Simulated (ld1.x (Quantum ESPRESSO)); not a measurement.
## Pb: TM pseudisation with BLYP, scalar-relativistic reference atom.

Pb, norm-conserving Troullier–Martins (Kleinman–Bylander form), made with ld1.x (Quantum ESPRESSO) 7.5 (BLYP, scalar-relativistic). Core [Xe] 4f14 5d10, reference 6s1.5 6p2.5. Waves: 6s (bound): rc 2.00 bohr; 6p (bound): rc 2.05 bohr; 6d channel at 0.45 Ry: rc 1.60 bohr. Local part: the d channel. Core correction: a·sin(br)/r model core inside 1.30 bohr.

All-electron outer shells of the reference configuration (BLYP, scalar-relativistic, ld1.x):

```tsv
shell	level (eV)	outermost node (bohr)	outermost maximum (bohr)
5p	-86.53	0.49	0.88
5d	-21.81	0.52	1.07
6s	-12.52	1.01	1.95
6p	-3.77	1.18	2.60
```

(1) Is a potential produced?

Answers

(1) No. ld1.x (Quantum ESPRESSO) 7.5 stopped with "run_pseudo: Errors in PS-KS equation": the pseudo-atom solver did not find the valence states with the expected number of nodes, which is the usual sign of a ghost state. Before that it printed "Warning: n=1, l=0 expected 0 nodes, found *".

The run behind this lasted 1.2 s of wall time on one thread (processor not recorded).
